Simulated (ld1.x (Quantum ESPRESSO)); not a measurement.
# Rn PAW: all-electron and pseudo phase curves

- Element: Rn
- Generator: ld1.x (Quantum ESPRESSO) 7.5
- Type: PAW
- Functional: PBE
- Relativity: scalar-relativistic
- Frozen core: [Xe] 4f14
- Valence charge: 18
- Reference configuration: 5d10 6s2 6p6
- Partial waves: 6s (bound): rcut 1.45, rcutus 1.70 bohr; 6s channel at 0.3 Ry: rcut 1.45, rcutus 1.70 bohr; 6p (bound): rcut 1.70, rcutus 2.35 bohr; 6p channel at 2.7 Ry: rcut 1.70, rcutus 2.35 bohr; 5d (bound): rcut 1.55, rcutus 1.85 bohr; 5d channel at -1.9 Ry: rcut 1.55, rcutus 1.85 bohr
- Local potential: all-electron potential smoothed inside 1.80 bohr (lloc = -1)
- Core correction: a·sin(br)/r model core inside 1.25 bohr
- Augmentation charge: PSQ, inside the norm-conserving radii

The phase is arctan(r·u′/u) with u = r·R(r), unwrapped; energies in Ry, scanned from -5 to 5 Ry. A pole is an energy at which the radial function vanishes at the test radius. The pseudo phase is shifted by a multiple of π to meet the all-electron one at the reference energy, and phase errors are pseudo minus all-electron; the curves can meet again beyond the range given. Levels narrower than the energy grid can be missing from the lists of poles.

**Question.** For each channel, where are the poles, and over which energies does the pseudopotential scatter like the atom?

**Answer.**

| channel | radius (bohr) | reference energy (Ry) | poles, all-electron | poles, pseudo | unbroken range about the reference energy with phases within 0.05 rad | phase error 1 Ry above the reference energy (rad) |
| --- | --- | --- | --- | --- | --- | --- |
| s | 2.56 | -1.61 | -0.80 | -0.80 | the whole range | +0.000 |
| p | 2.56 | -0.57 | 1.12 | 1.11 | below 4.5 | -0.000 |
| d | 2.56 | -3.40 | -3.35, 3.99 | -3.35, 3.31 | below 0.7 | -0.000 |

Phases in the d channel:

```tsv
E (Ry)	all-electron	pseudo
-5.00	1.385	1.385
-4.74	1.378	1.378
-4.48	1.369	1.369
-4.22	1.357	1.357
-3.96	1.339	1.339
-3.70	1.295	1.295
-3.44	-0.368	-0.370
-3.18	-1.714	-1.714
-2.92	-1.759	-1.759
-2.66	-1.782	-1.782
-2.40	-1.799	-1.799
-2.14	-1.816	-1.816
-1.88	-1.834	-1.834
-1.62	-1.854	-1.854
-1.36	-1.877	-1.877
-1.10	-1.905	-1.905
-0.84	-1.939	-1.940
-0.58	-1.983	-1.984
-0.32	-2.042	-2.044
-0.06	-2.125	-2.130
0.20	-2.249	-2.260
0.46	-2.447	-2.472
0.72	-2.776	-2.835
0.98	-3.261	-3.362
1.24	-3.746	-3.850
1.50	-4.075	-4.158
1.76	-4.273	-4.341
2.02	-4.398	-4.456
2.28	-4.481	-4.535
2.54	-4.542	-4.594
2.80	-4.587	-4.640
3.06	-4.623	-4.679
3.32	-4.653	-4.713
3.58	-4.678	-4.746
3.84	-4.701	-4.778
4.10	-4.721	-4.813
4.36	-4.739	-4.852
4.62	-4.757	-4.902
4.88	-4.774	-4.970
```

Run time: the run behind this took 2.4 s of wall time on one thread (processor not recorded).
